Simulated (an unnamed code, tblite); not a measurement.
Removing and adding an electron: Ti(C5H4Cl)Cl3 (C5H4Cl4Ti). The state is a singlet with charge 0. Geometry: r2SCAN-D4/def2-SVP. The unnamed code, gas phase; energy differences of separate SCF runs; the oxidised species was run as a doublet alone; the reduced species was run as a doublet alone.

```xyz
14

Ti   -0.459    0.954   -0.656
C    -0.643   -0.726    1.020
Cl   -2.100   -0.863    1.913
C     0.459    0.102    1.365
C     1.424   -0.040    0.337
C     0.917   -0.952   -0.631
C    -0.366   -1.381   -0.211
H     0.515    0.750    2.237
H     2.369    0.500    0.271
H     1.408   -1.230   -1.564
H    -1.044   -2.048   -0.739
Cl   -2.337    0.445   -1.704
Cl    0.844    1.792   -2.234
Cl   -0.988    2.696    0.598
```

The xTB rows come from tblite. B3LYP takes the VWN-RPA correlation. HOMO above LUMO, or a gap near zero within one spin, warns that the state may not be the lowest or that an electron is smeared out.

Question: Estimate orbital energies and vertical ionisation energies and electron affinities at: GFN1-xTB; GFN2-xTB; PBE-D4/def2-TZVP; B3LYP-D4/def2-TZVP; PBE0-D4/def2-TZVP.

Answer: 
| level | −HOMO (eV) | vertical IE (eV) | −LUMO (eV) | vertical EA (eV) | HOMO–LUMO gap (eV) | IE − EA (eV) | remarks |
| --- | --- | --- | --- | --- | --- | --- | --- |
| GFN1-xTB | 12.10 | 14.39 | 10.54 | 8.11 | 1.56 | 6.28 | – |
| GFN2-xTB | 11.14 | 13.46 | 9.37 | 6.92 | 1.77 | 6.54 | – |
| PBE-D4/def2-TZVP | 6.60 | 8.97 | 3.86 | 1.36 | 2.73 | 7.61 | HOMO above zero (-1 doublet), gap within one spin near zero (+1 doublet) |
| B3LYP-D4/def2-TZVP | 7.48 | 9.28 | 3.23 | 1.87 | 4.25 | 7.41 | – |
| PBE0-D4/def2-TZVP | 7.72 | 9.33 | 3.02 | 1.91 | 4.70 | 7.43 | – |

   A HOMO above zero means that the electron is unbound at that level or that self-interaction error raises the level; the energy of removing that electron tells which. Raw xTB energy differences between charge states are shifted by several eV; the methods need an empirical correction for them. Sets without diffuse functions give affinities that are too small.

Wall time of the runs with 14 atoms in the input: PBE-D4/def2-TZVP single point in the unnamed code (3 runs), 23 to 55 s each on 4 threads; B3LYP-D4/def2-TZVP single point in the unnamed code (3 runs), 42 s to 2 min each on 4 threads; PBE0-D4/def2-TZVP single point in the unnamed code (3 runs), 41 s to 2.7 min each on 4 threads. They ran on Intel Xeon at 2.5 GHz. The hosts were shared, so the times are rough. The unnamed code was a development build.
